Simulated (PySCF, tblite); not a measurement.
Isomers of C5H12FNSi, one GFN2-xTB conformer each. Single-point energies are computed at PBE0/pcSseg-1 (PySCF, gas phase, no added dispersion term), electronic only.

```
                  SMILES  GFN2-xTB relative energy (kcal/mol)
       CCN([SiH2]F)C1CC1                                  0.0
  CC[C@@H]1C[Si@H](CF)N1                                 50.5
 [H]/N=C/C(C)(C)[SiH2]CF                                 72.6
N[SiH2][C@@H]1CCC[C@H]1F                                 26.9
    N[Si@@H]1CC[C@H]1CCF                                 52.6
```

Conformers: `[CH3:1][CH2:2][N:3]([SiH2:4][F:5])[CH:6]1[CH2:7][CH2:8]1` with C1–C2–N3–Si4 -78°, C2–N3–Si4–F5 -162°, C2–N3–C6–C7 72°; `[CH3:1][CH2:2][C@@H:3]1[CH2:4][Si@H:5]([CH2:6][F:7])[NH:8]1` with C1–C2–C3–C4 -71°, C4–Si5–C6–F7 104°, C2–C3–C4–Si5 -128°, C3–C4–Si5–C6 116°, C4–Si5–N8–C3 -9°, C2–C3–N8–Si5 132°; `[H]/[N:5]=[CH:4]/[C:2]([CH3:1])([CH3:3])[SiH2:6][CH2:7][F:8]` with C1–C2–C4–N5 123°, C1–C2–Si6–C7 -53°, C2–Si6–C7–F8 163°; `[NH2:1][SiH2:2][C@@H:3]1[CH2:4][CH2:5][CH2:6][C@H:7]1[F:8]` with H–N1–Si2–C3 -176° and -33°, N1–Si2–C3–C4 -175°, Si2–C3–C4–C5 -166°, C3–C4–C5–C6 38°, C4–C5–C6–C7 -20°, C5–C6–C7–F8 -126°; `[NH2:1][Si@@H:2]1[CH2:3][CH2:4][C@H:5]1[CH2:6][CH2:7][F:8]` with H–N1–Si2–C3 -94° and 46°, C4–C5–C6–C7 178°, C5–C6–C7–F8 -175°, N1–Si2–C3–C4 -121°, Si2–C3–C4–C5 14°, C3–C4–C5–C6 -137°, N1–Si2–C5–C4 133°.

Problem. What does PBE0/pcSseg-1 give for the same structures?

Solution. 
```
                  SMILES  PBE0/pcSseg-1 E (Eh)  PBE0/pcSseg-1 (kcal/mol)  GFN2-xTB (kcal/mol)  point group
       CCN([SiH2]F)C1CC1            -641.30950                       0.0                  0.0           C1
N[SiH2][C@@H]1CCC[C@H]1F            -641.30032                       5.8                 26.9           C1
    N[Si@@H]1CC[C@H]1CCF            -641.28032                      18.3                 52.6           C1
  CC[C@@H]1C[Si@H](CF)N1            -641.26799                      26.0                 50.5           C1
 [H]/N=C/C(C)(C)[SiH2]CF            -641.23776                      45.0                 72.6           C1
```

Both levels put the same isomer lowest; measured from each level's own lowest isomer, the values differ by up to 34.3 kcal/mol (N[Si@@H]1CC[C@H]1CCF: 52.6 against 18.3). As drawn, the lowest has a three-membered ring and an Si–F bond, which the highest lacks; the highest has a C=N bond, an N–H bond and an Si–C bond, which the lowest lacks.

Problem. Which frontier levels, dipoles and rotational constants go with these structures?

Solution. 
```csv
SMILES,"HOMO (eV, PBE0/pcSseg-1)",LUMO (eV),dipole (D),"A, B, C (MHz)"
CCN([SiH2]F)C1CC1,-6.67,0.61,2.22,"1809, 1623, 942.1"
N[SiH2][C@@H]1CCC[C@H]1F,-7.17,0.81,1.15,"2681, 1225, 905.2"
N[Si@@H]1CC[C@H]1CCF,-7.09,0.71,3.38,"2557, 960.1, 756.8"
CC[C@@H]1C[Si@H](CF)N1,-6.73,0.38,2.30,"4395, 728.7, 714.4"
[H]/N=C/C(C)(C)[SiH2]CF,-7.75,-0.45,4.48,"2589, 1044, 949.7"
```

Problem. What happens when harmonic zero-point energies from GFN2-xTB frequencies are added?

Solution. 
```json
{"SMILES": "CCN([SiH2]F)C1CC1", "ZPE (kcal/mol)": "101.6", "electronic (kcal/mol)": "0.0", "with ZPE (kcal/mol)": "0.0"}
{"SMILES": "N[SiH2][C@@H]1CCC[C@H]1F", "ZPE (kcal/mol)": "102.2", "electronic (kcal/mol)": "5.8", "with ZPE (kcal/mol)": "6.3"}
{"SMILES": "N[Si@@H]1CC[C@H]1CCF", "ZPE (kcal/mol)": "102.7", "electronic (kcal/mol)": "18.3", "with ZPE (kcal/mol)": "19.4"}
{"SMILES": "CC[C@@H]1C[Si@H](CF)N1", "ZPE (kcal/mol)": "102.7", "electronic (kcal/mol)": "26.0", "with ZPE (kcal/mol)": "27.1"}
{"SMILES": "[H]/N=C/C(C)(C)[SiH2]CF", "ZPE (kcal/mol)": "99.7", "electronic (kcal/mol)": "45.0", "with ZPE (kcal/mol)": "43.1"}
```

The zero-point energies span 3.0 kcal/mol. The order is unchanged.

Wall-clock times with 20 atoms in the input: PBE0/pcSseg-1 NMR shielding in PySCF (5 runs), 56 s to 2.3 min each. They ran on one thread of various Arm Neoverse and Intel Xeon processors. The times give a sense of scale. The hosts were shared, so the times are rough.
